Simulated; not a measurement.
Reactions of CH8SiSn, SMILES `C[SiH2][SnH3]`.

Computed with an electronic-structure code on PBE0-D4/def2-TZVP structures; ΔE is electronic, products minus reactants. CBS: MP2 limit from def2 TZ/QZ plus the TZ coupled-cluster correction, frozen cores. This one scheme is used for every species. Open shells (•) are unrestricted, without spin–orbit coupling. def2 core potentials past Kr. For Se, Sn outer-core shells are correlated without core-valence functions, which leaves a few kJ/mol of doubt a bond. Scalar relativity is left out up to krypton. One conformer a species, not always the lowest.

(1) Order these by ΔE at CCSD(T)/CBS, lowest first. (Estimate.)
A. `C[SiH2][SnH3]` + H₂ → `[SiH3][SnH3]` + CH₄
B. `C[SiH2][SnH3]` + H–F → `F[SiH2][SnH3]` + CH₄
C. `C[SiH2][SnH3]` + CH₃NH₂ → `C[NH][SnH3]` + `C[SiH3]`
D. `C[SiH2][SnH3]` → `[CH3][SnH3]` + `[SiH2]`
E. `C[SiH2][SnH3]` + HCl → `Cl[SiH2][SnH3]` + CH₄
F. `C[SiH2][SnH3]` → `C[SiH2]`• + `[SnH3]`•
G. `C[SiH2][SnH3]` + `[Cl][Al]([Cl])[SeH]` → `C[Se][Al]([Cl])[Cl]` + `[SiH3][SnH3]`

Largest T1 diagnostic: 0.015, for `[SnH3]`•.

Answers

(1) B (-121.9 kJ/mol), E (-96.8 kJ/mol), A (-28.1 kJ/mol), C (+37.9 kJ/mol), G (+48.3 kJ/mol), D (+277.3 kJ/mol), F (+302.7 kJ/mol).

Wall-clock times of runs on species here (2 to 11 atoms): PBE0-D4/def2-TZVP relaxation (17 runs), 0.15 to 34 s each; PBE0-D4/def2-TZVP vibrational analysis (17 runs), 0.15 s to 2.9 min each. They ran on 2 to 4 threads of Arm Neoverse V1 or Arm Neoverse V2 (where recorded). Some hosts were shared with other jobs. The program was a development build.
